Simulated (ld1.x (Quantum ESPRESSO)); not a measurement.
## How hard is this chlorine (Cl) ultrasoft potential?

```json
{"Element": "Cl", "Generator": "ld1.x (Quantum ESPRESSO) 7.5", "Type": "ultrasoft", "Functional": "PBE", "Relativity": "fully relativistic", "Frozen core": "[Ne]", "Valence charge": "7", "Reference configuration": "3s2 3p5", "Partial waves": "3s (bound): rcut 0.95, rcutus 1.15 bohr; 3s channel at -0.65 Ry: rcut 0.95, rcutus 1.15 bohr; 3p (bound): rcut 1.15, rcutus 1.40 bohr; 3p channel at 0.2 Ry: rcut 1.15, rcutus 1.40 bohr; 3d channel at 0.1 Ry: rcut 1.20, rcutus 1.65 bohr; 3d channel at 2.2 Ry: rcut 1.20, rcutus 1.65 bohr", "Local potential": "all-electron potential smoothed inside 0.90 bohr (lloc = -1)", "Core correction": "none", "Augmentation charge": "PSQ, radius 0.75 bohr"}
```

Open shells are filled in proportion to 2j + 1 (rel_dist='average').

The pseudo-atom Hamiltonian at the reference potential is diagonalised in spherical Bessel functions j_l(qr) that vanish at 20 bohr, with q² up to the cutoff. All-electron valence levels (Ry): 3s -1.5207, 3p1/2 -0.6378, 3p3/2 -0.6287.

Task: How do the lowest levels (Ry) of each channel move with the cutoff, and are there ghosts?

Result:

```tsv
cutoff (Ry)	s #1	s #2	p1/2 #1	p3/2 #1	p3/2 #2	d3/2 #1	d3/2 #2	d5/2 #1	f #1	Σ f·Δε (mRy)
8	-1.4771	-0.0241	-0.5477	-0.5424	0.0359	0.0748	0.1668	0.0748	0.1192	525.2
15	-1.4994	-0.0245	-0.6278	-0.6194	0.0343	0.0747	0.1660	0.0747	0.1192	90.2
25	-1.5168	-0.0249	-0.6366	-0.6275	0.0341	0.0746	0.1648	0.0746	0.1192	13.9
35	-1.5212	-1.1045	-0.6376	-0.6284	0.0341	0.0745	0.1639	0.0745	0.1192	2.2
50	-3.6989	-1.5203	-0.6378	-0.6287	0.0341	0.0745	0.1639	0.0745	0.1192	1.3
70	-4.4318	-1.5207	-0.6378	-0.6287	0.0341	0.0745	0.1639	0.0745	0.1192	0.4
400	-4.6135	-1.5208	-0.6378	-0.6287	0.0341	0.0745	0.1639	0.0745	0.1192	0.0
```

Result: ghost state, extra bound levels that the all-electron valence spectrum of the same l lacks: s at -62.8 eV (a true bound ghost makes a file unfit for plane-wave use); 10 mRy is reached at 30 Ry and 1 mRy at 55 Ry.

Test run stopped at test 2 of 7 (negative rho).

Timing: the calculation behind this took 1.8 s of wall time on one thread (processor not recorded).
